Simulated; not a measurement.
Reactions of `OCC=S`.

Calculated with an electronic-structure code (gas phase, PBE0-D4/def2-TZVP geometries, no zero-point term in ΔE). CCSD(T)/CBS is the MP2 limit (def2-TZVPP, def2-QZVPP) plus CCSD(T) − MP2 in def2-TZVPP, frozen cores. This one scheme is used for every species. Functionals use def2-TZVPP. B3LYP here is the variant with VWN-RPA as its local correlation; programs differ in this. For Se outer-core shells are correlated without core-valence functions, which leaves a few kJ/mol of doubt a bond. Scalar relativity is left out up to krypton. Each species was taken in one conformer, which may not be the lowest. Close contacts that the SMILES don't draw, and that count in the energies: S···B 2.17 Å in `BC=S`.

| reaction | MP2/CBS(def2) (eV) | CCSD/CBS(def2) (eV) | B3LYP-D4 (eV) | CCSD(T)/CBS(def2) (eV) |
| --- | --- | --- | --- | --- |
| `OCC=S` + `C[SeH]` → `C[Se]CC=S` + H₂O | -0.75 | -0.56 | -0.49 | -0.60 |
| `OCC=S` + `O[SiH2]S` → `OCO[SiH2]S` + `C=S` | 0.57 | 0.47 | 0.48 | 0.49 |
| `OCC=S` + BH₃ → `BC=S` + CH₃OH | -0.34 | -0.29 | -0.31 | -0.34 |
| `OCC=S` + `[SiH3]S` → `[SiH3]SCC=S` + H₂O | -0.49 | -0.33 | -0.28 | -0.37 |
| `OCC=S` + ethanol → `CC(O)CO` + `C=S` | 0.10 | 0.05 | 0.18 | 0.06 |
| `OCC=S` + `C=CCF` → `C=C(C=S)CF` + CH₃OH | -0.18 | -0.11 | -0.15 | -0.13 |

Largest T1 diagnostic: 0.021, for `BC=S`.

Wall-clock times of runs on species here (3 to 13 atoms): PBE0-D4/def2-TZVPP single point (16 runs), 0.2 to 4.8 s each; PBE0-D4/def2-TZVP vibrational analysis (13 runs), 0.8 s to 4 min each. They ran on 2 to 4 threads of various AMD EPYC, Arm Neoverse and Intel Xeon processors (where recorded). Some hosts were shared, so the times are rough. The program was a development build.
